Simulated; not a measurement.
Here is a job for the program: chloroform in a triplet state, not its singlet ground state, with the atoms held fixed.
Input:
```yaml
crystal:
  periodic: [false, false, false]
  atoms:
    - {symbol: Cl, position_ang: [-0.80000000, 1.48110000, -0.43510000]}
    - {symbol: C, position_ang: [0.00290000, 0.00110000, 0.11580000]}
    - {symbol: Cl, position_ang: [-0.90250000, -1.42970000, -0.40560000]}
    - {symbol: Cl, position_ang: [1.66890000, -0.06370000, -0.48340000]}
    - {symbol: H, position_ang: [0.03060000, 0.01120000, 1.20840000]}
basis:
  gaussian:
    orbitals: STO-3G
magnetization: {spin_polarized: true, initial_magnetization: 2}
correlation: {method: mp2, electrons: outside_noble_gas}
accuracy: high
```

**Question.** Predict the MP2 correlation energy from MP2/STO-3G.

**Answer.** -0.0598 Eh

**Question.** What total energy does MP2/STO-3G give?

**Answer.** -2802.953071 Ry

**Question.** Estimate the SCF-reference <S^2> that MP2/STO-3G returns for this input.

**Answer.** 2.006

**Question.** Predict the number of basis functions from MP2/STO-3G.

**Answer.** 33
